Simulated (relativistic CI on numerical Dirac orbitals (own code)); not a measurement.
## Pa⁹⁺: sensitivity of the levels to the model

Base calculation: Dirac-Coulomb-Breit CI, KLI orbitals optimised for each configuration, a model potential for QED, unscaled Slater integrals.

Configuration list (outside the closed core [Xe] 4f14 5d10): 6s2 6p2, 6s2 6p 5f, 6s 6p3, 6s2 6p 6d, 6p4, 6s2 5f 6d, 6s 6p2 6d, 6s2 6p 6f, 6s 6p 5f2, 6s 6p2 5f, 6s2 5f 7s, 6s2 6p 7s, 6p3 5f, 6s2 5f2, 6s 5f2 6d, 6s 5f3, 6s2 6d2, 6s 6d3, 6s 5f 6d2, 6p2 5f2, 6p 5f3, 6p 5f2 6d, 6p 5f2 6f. Double excitations out of closed p, d and f shells are left out; levels of such configurations are missing from the list, as are those of other unlisted configurations, and high levels can miss mixing partners.

The lowest level and the first level of each name with at least 55 % of one term (blank where a level has no safe partner in the second run):

| Level | Base (cm⁻¹) | Shift (cm⁻¹) |
| --- | --- | --- |
| 6s2 6p2 3P_0 | 0 | 0 |
| 6s2 6p2 3P_1 | 84355 | +214 |
| 6s2 6p2 1D_2 | 91960 | +689 |
| 6s2 6p 5f 3G_3 | 166983 | -3508 |
| 6s2 6p2 1S_0 | 204029 | +5945 |
| 6s2 6p 5f 3G_5 | 269916 | -2149 |
| 6s2 6p 5f 3D_1 | 272968 | -1749 |
| 6s2 6p 5f 1G_4 | 277509 | +369 |
| 6s2 6p 5f 1D_2 | 286507 | -237 |
| 6s 6p3 3D°_3 | 328070 | +14116 |
| 6s2 5f2 3H_4 | 343555 |  |
| 6s2 5f2 3H_5 | 348372 |  |
| 6s2 5f2 3F_2 | 350140 |  |
| 6s 6p3 3P°_0 | 352156 | +2836 |

At this charge transitions that keep the count of f electrons are usually good to a few per cent. Levels and lines within the n = 5 or 6 shells can be off by up to 10 % or somewhat more, and those that change n by about 2 %, since core polarisation is missing. Levels that differ in their count of f electrons can be misplaced by several ten thousand cm⁻¹, since the correlation energy of f electrons is missing or only estimated; rates across such gaps can be off by orders of magnitude.

(1) One thing was changed in a second run, which moved the levels as shown. Which?
A. valence Slater integrals scaled by 0.9
B. QED terms removed
C. only the first 3 configurations
D. Breit term removed

Results:

(1) C. Only the first 3 configurations. With fewer configurations the levels that remain lose their mixing partners.

LS names give the leading component of a level, which can be under half, so a name can repeat, a term be missing and a line seem to break the LS rules.

Cost: of two timed runs behind this, the shorter took 0.49 s of wall time and the longer 5.2 s, on one thread of AMD EPYC 7R43 (Zen 3). The hosts were shared, so the times are rough.
